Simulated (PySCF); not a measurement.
Positional isomers: silole cyano. Gas-phase values, no solvent. Strings in code marks are SMILES.

The brightest of the four lowest singlets (TDA) from two functionals at the same geometries (B3LYP-D3(BJ)/def2-SVP), both in PySCF: PBE-D3(BJ)/def2-TZVP and B3LYP-D3(BJ)/def2-TZVP. B3LYP has the VWN-RPA correlation part, as in Gaussian. Excitations are Tamm–Dancoff values on a coarser integration grid. The basis has no diffuse functions, so Rydberg states are missing or too high.

```csv
species,B3LYP-D3(BJ)/def2-TZVP (eV)
`N#CC1=CC=C[SiH2]1`,4.24
`N#CC1=C[SiH2]C=C1`,5.52
`N#C[SiH]1C=CC=C1`,4.42
```

Question: What does PBE-D3(BJ)/def2-TZVP give for each?

Answer: 
- `N#CC1=CC=C[SiH2]1`: 4.12
- `N#CC1=C[SiH2]C=C1`: 4.92
- `N#C[SiH]1C=CC=C1`: 4.27
Over these rows, drawn at random from the members with no instability flagged (it was tested for open shells, ions and some series alone), PBE minus B3LYP-D3(BJ): mean -0.29 eV, from -0.60 eV to -0.12 eV.
